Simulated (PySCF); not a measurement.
## Dipole moment and polarisability of `P[SiH]1CC1`

Compound: C₂H₇PSi.
Geometry (GFN2-xTB, normal-mode sample at 300 K, Å), atoms numbered from 1 in this order:
```
atom  x, y, z in Å
P1     2.3533    0.3699    0.2906
Si2    0.3105   -0.4420    0.8387
C3    -1.0894    0.6000    0.2908
C4    -0.8328   -0.5265   -0.6768
H5     1.7138    1.4974   -0.3671
H6     2.2650   -0.3989   -0.9648
H7     0.2893   -1.4829    1.8422
H8    -2.1092    0.4943    0.6682
H9    -0.8995    1.6258    0.0238
H10   -1.6936   -1.2012   -0.9392
H11   -0.3536   -0.2081   -1.6114
```

Level: B3LYP/def2-SVPD (PySCF), static field, nuclei fixed, core orbitals frozen in the response. The polarisability tensor in these axes (au):

```
x   95.86  3.32  4.37
y    3.32 69.89 -2.36
z    4.37 -2.36 73.70
```

**Question.** What are the eigenvalues, a third of the trace, and Δα (Δα² = ½Σ(αi − αj)² over the three pairs)?

**Answer.** Principal values 67.89, 74.58 and 96.99 au; mean 79.82 au = 11.83 Å³ = 13.16 × 10⁻⁴⁰ C²·m²/J; Δα = 26.40 au (33 % of the mean).

**Question.** What is the dipole moment, and where does it point?

**Answer.** (-0.56, 0.17, -0.11) D, 0.59 D in size, pointing from the negative to the positive side. Measured along this direction, the outermost atoms are P1 and H6 at the negative end and H8 at the positive end.

**Question.** What depolarisation ratio follows for Rayleigh scattering of linearly polarised light, taking the static tensor?

**Answer.** ρ = 3Δα²/(45ᾱ² + 4Δα²) = 2091.3/(286690 + 2788.4) = 0.00722.

**Question.** Refractivity n − 1 of an ideal gas of it at 298.15 K and 1 atm, from the electronic α?

**Answer.** N = p/kT = 2.4615 × 10¹⁹ cm⁻³, so n − 1 = 2π × N × 11.83 × 10⁻²⁴ cm³ = 1829 × 10⁻⁶ at long wavelengths.

**Question.** How large is μ²/3kT at 273 K beside α?

**Answer.** In Gaussian units μ²/3kT = 3.10 Å³ against 11.83 Å³, a ratio of 0.26; the Debye molar polarisation (4π/3)N_A(α + μ²/3kT) is 37.7 cm³/mol, leaving out the vibrational part.

This is a thermally displaced structure (GFN2-xTB, normal-mode sample at 300 K), isolated molecule.

These values come from a run that also computed excited states. Time: 10 s wall. Hardware: an Arm Neoverse V2 with one thread, no GPU (shared host).
